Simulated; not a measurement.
Q: Coulomb parameter of the 5f shell of the californium ion Cf+ in the model configuration [Rn] 5f8 6d2 7s1, as a second difference U = [E(n + 0.5) + E(n - 0.5) - 2 E(n)] / (0.5)^2 with all orbitals relaxed. "Bare": the charge of the atom changes with n. "Screened": the 6d shell takes up the change at fixed total charge, which measures U(5f,5f) + U(6d,6d) - 2 U(5f,6d). Calculated with a radial shooting solver on a logarithmic mesh with Libxc functionals: scalar-relativistic Kohn-Sham, SCAN, spin-unpolarised, spherical densities, finite nucleus; meta-GGA in the generalised Kohn-Sham scheme; Fermi nuclear charge, rms radius 5.84 fm (estimated from 0.836 A^(1/3) + 0.57 fm). Estimate both.

A: U(bare) = 13.082 eV, U(screened by 6d) = 3.159 eV, against the Slater integral F0(5f,5f) = 22.477 eV with frozen orbitals.

Cost: 5 timed runs behind this needed 0.14 to 0.17 s of wall time each (median 0.16 s), on one thread (processor not recorded).
